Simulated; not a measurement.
The numbers below are computed, except where a source is named.
Species: the strontium ion Sr8+. Configuration: [Ne] 3s2 3p5 3d10 4s2 4p1 (not the ground configuration). Level of theory: scalar-relativistic Kohn-Sham, PBE, spin-polarised, spherical densities, point nucleus; open shells are filled with parallel spins first (spin-orbit coupling, left out, can overturn this in heavy ions) (a radial shooting solver on a logarithmic mesh with Libxc functionals).

Radial electron density D(r) = 4 pi r^2 rho(r):

r (bohr),D(r) (e/bohr),spin D(r)
0.003205,4.644,0.00000825
0.00414,7.072,0.0000813
0.005348,10.55,0.000300
0.006908,15.32,0.000895
0.008923,21.51,0.00243
0.01153,28.89,0.00622
0.01477,36.44,0.0148
0.01908,43.24,0.0345
0.02465,47.12,0.0763
0.03184,46.73,0.158
0.04113,42.82,0.301
0.05312,39.26,0.513
0.06862,41.09,0.751
0.08794,48.97,0.876
0.1136,56.66,0.718
0.1467,54.31,0.266
0.1895,42.26,-0.0145
0.2448,33.74,0.572
0.3163,36.59,1.93
0.4053,39.62,2.72
0.5236,31.02,2.12
0.6763,16.44,1.10
0.8736,7.510,0.913
1.128,4.430,1.12
1.458,2.317,0.805
1.868,0.6812,0.282
2.413,0.08302,0.0410
3.117,0.003439,0.00203

D(r) has 3 maxima, at r = 0.0273, 0.123, 0.389 bohr, and minima at 0.0566, 0.257 bohr, inside which lie 2.06, 11.17 electrons.

Run time: the calculation behind this took 0.19 s of wall time on one thread (processor not recorded).
